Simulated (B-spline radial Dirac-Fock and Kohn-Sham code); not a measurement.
# Compton profile of Po⁵⁴⁺

System: polonium as Po⁵⁴⁺ in the configuration [Ar] 3d10 4s2.

Model: the impulse approximation on relativistic Hartree-Fock (Dirac-Fock) wave functions, averaged over the configuration. Program: a B-spline atomic structure program. pz is in atomic units of momentum; subshell profiles are per electron, for a selection of subshells; open shells are spread over both j values by their weights.

```
  pz   J total   J 2p3/2   J 3d3/2   J 3d5/2   J 4s1/2
   0     1.028    0.0168    0.0265    0.0272     0.108
0.42     1.025    0.0168    0.0265    0.0272     0.107
0.61     1.021    0.0168    0.0265    0.0272     0.106
0.88     1.014    0.0168    0.0265    0.0272     0.103
 1.3    0.9992    0.0168    0.0265    0.0272    0.0963
 1.8    0.9751    0.0168    0.0265    0.0272    0.0865
 2.6    0.9282    0.0168    0.0265    0.0272    0.0681
 3.7    0.8593    0.0168    0.0265    0.0272    0.0435
 5.3    0.7745    0.0168    0.0264    0.0270    0.0214
 7.7    0.6790    0.0166    0.0257    0.0263    0.0151
  11    0.5347    0.0161    0.0230    0.0233    0.0114
  16    0.3303    0.0143    0.0156    0.0154   0.00250
  23    0.1724    0.0106   0.00649   0.00610   0.00166
  33   0.07568   0.00557   0.00147   0.00129  0.000508
  47   0.02979   0.00189  0.000198  0.000159  6.54e-05
  67   0.01121  0.000400  1.76e-05  1.23e-05  5.21e-05
  96  0.003909  5.70e-05  1.19e-06    < 1e-6  2.66e-05
```

J(0) = 1.028. The 4s1/2 subshell gives the largest part, 21 %.

Mean momentum ⟨p⟩ by subshell (a.u.): 1s1/2 94.4, 2s1/2 33.7, 2p1/2 44.1, 2p3/2 37.3, 3s1/2 17.4, 3p1/2 20.6, 3p3/2 18.7, 3d3/2 22.3, 3d5/2 21.7, 4s1/2 10.9.

Values without a named source are computed, but for edge energies of neutral atoms, which are taken from tables.
